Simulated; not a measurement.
Reactions of CH5BO2Se, SMILES `OCOB[SeH]`.

Computed with an electronic-structure code on PBE0-D4/def2-TZVP structures; ΔE is electronic, products minus reactants. CCSD(T)/CBS adds triple-zeta CCSD(T) − MP2 to the extrapolated MP2 energy (def2 sets, frozen cores). This one scheme is used for every species. DFT in def2-TZVPP. For Se outer-core shells are correlated without core-valence functions, which leaves a few kJ/mol of doubt a bond. Scalar relativity is left out up to krypton. One conformer a species, not always the lowest.

```json
{"reaction": "`OCOB[SeH]` + `O[SiH2]N[SiH3]` → `[SiH3]NB[SeH]` + `OCO[SiH2]O`", "CCSD/CBS(def2) (eV)": "-0.40", "B2PLYP (eV)": "-0.41", "r2SCAN-D4 (eV)": "-0.38"}
{"reaction": "`OCOB[SeH]` + PH₃ → `P[SeH]` + `BOCO`", "CCSD/CBS(def2) (eV)": "0.48", "B2PLYP (eV)": "0.46", "r2SCAN-D4 (eV)": "0.53"}
{"reaction": "`OCOB[SeH]` + `CC(F)F` → `CC(F)(F)[SeH]` + `BOCO`", "CCSD/CBS(def2) (eV)": "1.23", "B2PLYP (eV)": "1.21", "r2SCAN-D4 (eV)": "1.22"}
{"reaction": "`OCOB[SeH]` + `[NH]1[AlH][SiH2]1` → `[SeH][SiH]1[NH][AlH]1` + `BOCO`", "CCSD/CBS(def2) (eV)": "-0.17", "B2PLYP (eV)": "-0.17", "r2SCAN-D4 (eV)": "-0.13"}
{"reaction": "`OCOB[SeH]` + `C[SiH](F)Cl` → `C[Si](F)(Cl)[SeH]` + `BOCO`", "CCSD/CBS(def2) (eV)": "-0.03", "B2PLYP (eV)": "0.00", "r2SCAN-D4 (eV)": "0.01"}
```

Give the CCSD(T)/CBS values in the same order. (Estimate.)

Computed: -0.39, 0.50, 1.22, -0.16, -0.02 eV.

Largest T1 diagnostic: 0.015, for `[NH]1[AlH][SiH2]1`.

Wall-clock times of runs on species here (4 to 11 atoms): PBE0-D4/def2-TZVPP single point (13 runs), 0.65 to 7.5 s each; r2SCAN-D4/def2-TZVPP single point (13 runs), 1.6 to 11 s each; CCSD(T)/def2-TZVPP single point (13 runs), 1 s to 7.1 min each; PBE0-D4/def2-TZVP vibrational analysis (9 runs), 8.5 s to 5.4 min each. They ran on 2 to 4 threads of various Arm Neoverse and Intel Xeon processors (where recorded). Some hosts were shared, and the program was a development build.
